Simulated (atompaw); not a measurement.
# cobalt PAW (atompaw): all-electron and pseudo phase curves

```
Element                 : Co (Z = 27)
Generator               : atompaw 4.2.0.5
Type                    : PAW
Functional              : PBE
Relativity              : scalar-relativistic
Frozen core             : [Ar]
Valence charge          : 9
Reference configuration : 3d8 4s1 4p0
Partial waves           : 4s (bound): rc 3.00 bohr; 4s channel at 1.35 Ry: rc 2.70 bohr; 4p (bound, empty): rc 3.00 bohr; 4p channel at 2.1 Ry: rc 3.00 bohr; 3d (bound): rc 1.10 bohr; 3d channel at 2.6 Ry: rc 1.10 bohr
Local potential         : troulliermartins scheme with l = 3 at -0.5 Ry, radius 1.95 bohr
Core correction         : smooth core density matched at 2.55 bohr
Augmentation charge     : besselshape compensation charge, radius 2.80 bohr; PAW radius 3.00 bohr; waves and projectors: custom rrkj vanderbiltortho
```

The phase is arctan(r·u′/u) with u = r·R(r), unwrapped; energies in Ry, scanned from -2 to 5 Ry. A pole is an energy at which the radial function vanishes at the test radius. The pseudo phase is shifted by a multiple of π to meet the all-electron one at the reference energy, and phase errors are pseudo minus all-electron; the curves can meet again beyond the range given. Levels narrower than the energy grid can be missing from the lists of poles.

Problem. For each channel, where are the poles, and over which energies does the pseudopotential scatter like the atom?

Solution.

```tsv
channel	radius (bohr)	reference energy (Ry)	poles, all-electron	poles, pseudo	unbroken range about the reference energy with phases within 0.05 rad	phase error 1 Ry above the reference energy (rad)
s	3.02	-0.32	0.68	0.67, 1.50	below 1.5	-0.001
p	3.02	-0.06	1.50	1.50	below 3.4	-0.001
d	3.02	-0.31	-0.24, 3.02	-0.24, 3.02	the whole range	+0.000
```

Phases in the d channel:

```
E (Ry)  all-electron  pseudo
 -2.00         1.349   1.349
 -1.76         1.335   1.335
 -1.52         1.319   1.319
 -1.28         1.298   1.298
 -1.04         1.269   1.269
 -0.80         1.223   1.223
 -0.56         1.112   1.112
 -0.32        -0.952  -0.952
 -0.08        -1.800  -1.800
  0.16        -1.920  -1.920
  0.40        -2.029  -2.029
  0.64        -2.186  -2.186
  0.88        -2.469  -2.469
  1.12        -3.030  -3.030
  1.36        -3.743  -3.742
  1.60        -4.171  -4.171
  1.84        -4.384  -4.384
  2.08        -4.504  -4.504
  2.32        -4.582  -4.582
  2.56        -4.637  -4.637
  2.80        -4.679  -4.679
  3.04        -4.715  -4.715
  3.28        -4.748  -4.748
  3.52        -4.779  -4.779
  3.76        -4.810  -4.810
  4.00        -4.846  -4.845
  4.24        -4.888  -4.887
  4.48        -4.943  -4.942
  4.72        -5.024  -5.021
  4.96        -5.160  -5.153
```

Cost: the atompaw run behind this took 19 s (wall time) on one thread (processor not recorded).
